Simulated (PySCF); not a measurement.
## Finite-field polarisability of S⁺ (sulfur, charge +1)

[Ne] 3s2 3p3, high-spin 4S determinant. Calculation: PySCF 2.14, in x2c-TZVPPall with one added diffuse shell each of s, p, d type (6s6p4d1f, 51 functions); scalar relativity by spin-free X2C-1e. Frozen: [Ne]. Energy changes in a uniform field (μhartree):

| axis | F (au) | HF | MP2 | CCSD | CCSD(T) |
| --- | --- | --- | --- | --- | --- |
| x | 0.0043 | -100.703 | -97.235 | -96.816 | -96.680 |
| x | 0.0086 | -402.885 | -389.018 | -387.336 | -386.791 |

(1) Derive α along x at CCSD(T) from the two fields.

(2) And the mean polarisability at each level?

Results:

(1) With ΔE = −αF²/2 − γF⁴/24, α = −(16 ΔE(F) − ΔE(2F))/(6F²) = 10.46 bohr³.

(2) HF 10.89, MP2 10.52, CCSD 10.47, CCSD(T) 10.46 bohr³.
